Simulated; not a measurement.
Reactions of `CB[NH][AlH][CH3]`.

Isolated molecules relaxed with PBE0-D4/def2-TZVP; ΔE leaves out vibrations. CCSD(T)/CBS adds triple-zeta CCSD(T) − MP2 to the extrapolated MP2 energy (def2 sets, frozen cores). This one scheme is used for every species. DFT in def2-TZVPP. Triplets are unrestricted, without spin–orbit coupling. For Ge, Se outer-core shells are correlated without core-valence functions, which leaves a few kJ/mol of doubt a bond. Scalar relativity is left out up to krypton. Each species was taken in one conformer, which may not be the lowest. Close contacts that the SMILES don't draw, and that count in the energies: Cl···B 2.13 Å in `BC(C)Cl`; H···Al 1.95 Å in `CB[NH][AlH2]`; Cl···B 2.09 Å in `BC(C)(C)Cl`; H···Al 1.94 Å in `B[Se][AlH][CH3]`.

| reaction | HF/CBS(def2) (eV) | B2PLYP (eV) | CCSD(T)/CBS(def2) (eV) |
| --- | --- | --- | --- |
| `CB[NH][AlH][CH3]` + `[SiH3]Cl` → `[CH3][AlH][Cl]` + `CBN[SiH3]` | -0.44 | -0.38 | -0.39 |
| `CB[NH][AlH][CH3]` + `C#COCC` → `C#CO[CH2][AlH][CH3]` + `CBNC` | 1.42 | 1.21 | 1.16 |
| `CB[NH][AlH][CH3]` + `BC(C)Cl` → `CB[NH][AlH2]` + `BC(C)(C)Cl` | 0.50 | 0.40 | 0.32 |
| `CB[NH][AlH][CH3]` → `CB[NH][AlH2]` + `[CH2]` (triplet) | 3.57 | 4.95 | 5.00 |
| `CB[NH][AlH][CH3]` + `B[Se][SiH2]C` → `B[Se][AlH][CH3]` + `CBN[SiH2]C` | -0.08 | -0.23 | -0.32 |
| `CB[NH][AlH][CH3]` + `N[SiH2]CCl` → `CC(Cl)[SiH2]N` + `CB[NH][AlH2]` | 0.57 | 0.49 | 0.41 |
| `CB[NH][AlH][CH3]` + `C[NH][GeH]([OH])[Cl]` → `C[NH][GeH]([Cl])[O]C` + `CB[NH][AlH2]` | 1.08 | 1.09 | 1.08 |
| `CB[NH][AlH][CH3]` + `[AlH2][SiH2]C[SiH3]` → `CB[SiH2][AlH2]` + `[CH3][AlH][NH]C[SiH3]` | 2.31 | 2.37 | 2.44 |
| `CB[NH][AlH][CH3]` + `FC[SiH3]` → `[CH3][AlH][SiH2]CF` + `CBN` | 0.84 | 0.62 | 0.56 |
| `CB[NH][AlH][CH3]` + CH₃SH → `[CH3][AlH][S]C` + `CBN` | -0.28 | -0.34 | -0.36 |

Largest T1 diagnostic: 0.014, for `CB[SiH2][AlH2]`.

Wall-clock times of runs on species here (3 to 15 atoms): PBE0-D4/def2-TZVPP single point (26 runs), 0.35 to 6.5 s each on 2 to 4 threads, plus one NVIDIA H100 GPU for one of the runs; CCSD(T)/def2-TZVPP single point (26 runs), 1 s to 17 min each on 2 to 4 threads, plus one NVIDIA H100 GPU for 2 of the runs. They ran on various AMD EPYC, Arm Neoverse and Intel Xeon processors (where recorded). Some hosts and some GPUs were shared, so the times are rough. The program was a development build.
